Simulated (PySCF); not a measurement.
Gas-phase reaction: 2 GaH + 2 C4H8 (1-butene) ⇌ Ga2H6 + 4 C2H3 (vinyl)

Energies from PySCF, thermal terms from the rigid-rotor harmonic-oscillator model, ideal gas at 1 bar. † marks an energy on the PBE0/def2-TZVP geometry and frequencies; other levels use their own. 6-31G* has spherical d functions here. Open shells (unrestricted): C2H3 (vinyl) (multiplicity 2); the rest are closed-shell singlets. B3LYP is the form with VWN-RPA correlation. Ga: all electrons, no relativistic terms. GaH, Ga2H6: computed as isolated molecules; such fragments, hydroxides, amides, oligomers or adducts are transient or little studied in the gas.

| level | ΔH°(298 K), kJ |
|---|---|
| B3LYP/6-31G* | [?] |
| B3LYP/def2-TZVP† | 899 |
| BLYP/def2-TZVP† | 876 |
| M06-2X/def2-TZVP† | 936 |
| PBE/def2-SVP | 939 |
| PBE/def2-TZVP† | [?] |
| PBE0/def2-QZVP† | 908 |
| r2SCAN/def2-TZVP† | [?] |
| ωB97M-V/def2-TZVP† | [?] |

Problem. Complete the blanks.

Solution. 
- B3LYP/6-31G*, ΔH°(298 K), kJ: 979
- PBE/def2-TZVP†, ΔH°(298 K), kJ: 904
- r2SCAN/def2-TZVP†, ΔH°(298 K), kJ: 821
- ωB97M-V/def2-TZVP†, ΔH°(298 K), kJ: 946
